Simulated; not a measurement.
Reactions of ClFH$_{2}$MoO$_{3}$ (`[O]=[Mo]([OH])([OH])([F])[Cl]`).

Computed with an electronic-structure code on PBE0-D4/def2-TZVP structures; ΔE is electronic, products minus reactants. CCSD(T)/CBS is the MP2 limit (def2-TZVPP, def2-QZVPP) plus CCSD(T) − MP2 in def2-TZVPP, frozen cores. This one scheme is used for every species. DFT in def2-TZVPP. B3LYP here is the variant with VWN-RPA as its local correlation; programs differ in this. Elements past krypton have def2 core potentials. For Ge, Mo outer-core shells are correlated without core-valence functions, which leaves a few kJ/mol of doubt a bond. Scalar relativity is left out up to krypton. One conformer a species, not always the lowest.

```csv
reaction,CCSD(T)/CBS(def2) (kJ/mol)
`[O]=[Mo]([OH])([OH])([F])[Cl]` + HCl → `[O]=[Mo]([OH])([F])([Cl])[Cl]` + H₂O,-11
`[O]=[Mo]([OH])([OH])([F])[Cl]` + H₂O → `[O]=[Mo]([OH])([OH])([OH])[F]` + HCl,23
`[O]=[Mo]([OH])([OH])([F])[Cl]` + HCl → `[O]=[Mo]([OH])([OH])([Cl])[Cl]` + H–F,?
`[O]=[Mo]([OH])([OH])([F])[Cl]` + H–F → `[O]=[Mo]([OH])([F])([F])[Cl]` + H₂O,-16
`[O]=[Mo]([OH])([OH])([F])[Cl]` + H–F → `[O]=[Mo]([OH])([OH])([F])[F]` + HCl,3
`[O]=[Mo]([OH])([OH])([F])[Cl]` + `C#[C][Ge]([F])([F])[Cl]` → `[O]=[Mo]([OH])([OH])([Cl])[Cl]` + `C#[C][Ge]([F])([F])[F]`,-3
`[O]=[Mo]([OH])([OH])([F])[Cl]` + H₂O → `[O]=[Mo]([OH])([OH])([OH])[Cl]` + H–F,20
`[O]=[Mo]([OH])([OH])([F])[Cl]` + `[OH][Al]([SH])[SH]` → `[O]=[Mo]([OH])([OH])([OH])[Cl]` + `[F][Al]([SH])[SH]`,?
```

Question: Fill in the missing values. (Estimate.)

Answer: the program gave: `[O]=[Mo]([OH])([OH])([F])[Cl]` + HCl → `[O]=[Mo]([OH])([OH])([Cl])[Cl]` + H–F: -11.8 kJ/mol; `[O]=[Mo]([OH])([OH])([F])[Cl]` + `[OH][Al]([SH])[SH]` → `[O]=[Mo]([OH])([OH])([OH])[Cl]` + `[F][Al]([SH])[SH]`: -28.5 kJ/mol.

Largest T1 diagnostic: 0.024, for `[O]=[Mo]([OH])([OH])([F])[Cl]`.

Wall-clock times of runs on species here (2 to 9 atoms): CCSD(T)/def2-QZVPP single point (3 runs), 0.75 to 1.4 s each on 2 threads; PBE0-D4/def2-TZVP vibrational analysis (11 runs), 0.8 s to 2.9 min each on 2 to 4 threads. They ran on Arm Neoverse V1 or Arm Neoverse V2 (where recorded). Some hosts were shared, and the program was a development build.
